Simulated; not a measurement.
Mg3+, 9 electrons, occupied as [He] 2s2 2p4.5 3p0.5 (fractional occupations, a model configuration). All-electron calculation, Dirac Kohn-Sham, PBE, spin-unpolarised, spherical densities, point nucleus; open shells fill j = l - 1/2 first. Program: a radial shooting solver on a logarithmic mesh with Libxc functionals.

Normalised radial functions P(r) = r R(r) (large component), r in bohr:

```
   r/bohr * 2p1/2, o 3p1/2, + 3p3/2 (the largest magnitude, 1.21, reaches the edge; | marks zero, & curves that meet)
 0.008505                             &
  0.01219                             &
  0.01733                             &
  0.02484                             &*
  0.03561                             &*
  0.05063                             |&*
  0.07258                             | & *
    0.104                             |  &    *
   0.1479                             |   &       *
    0.212                             |     &           *
   0.3015                             |       &               *
   0.4321                             |       &                  *
   0.6193                             |    &                   *
   0.8806                           & |                 *
    1.262                   &         |        *
    1.809             &               |  *
    2.572               &             |*
    3.687                      &      *
    5.243                           & *
    7.515                             &
```

2p1/2: eigenvalue -105.53 eV, 0 radial nodes, <r> = 0.624 bohr, 90 % of the charge inside 1.04 bohr. 3p1/2: eigenvalue -27.621 eV, 1 radial node at r = 0.808 bohr, <r> = 2.27 bohr, 90 % of the charge inside 3.40 bohr. 3p3/2 (empty): eigenvalue -27.581 eV, 1 radial node at r = 0.810 bohr, <r> = 2.28 bohr, 90 % of the charge inside 3.41 bohr.

The calculation behind this took 0.04 s of wall time on one thread (processor not recorded).
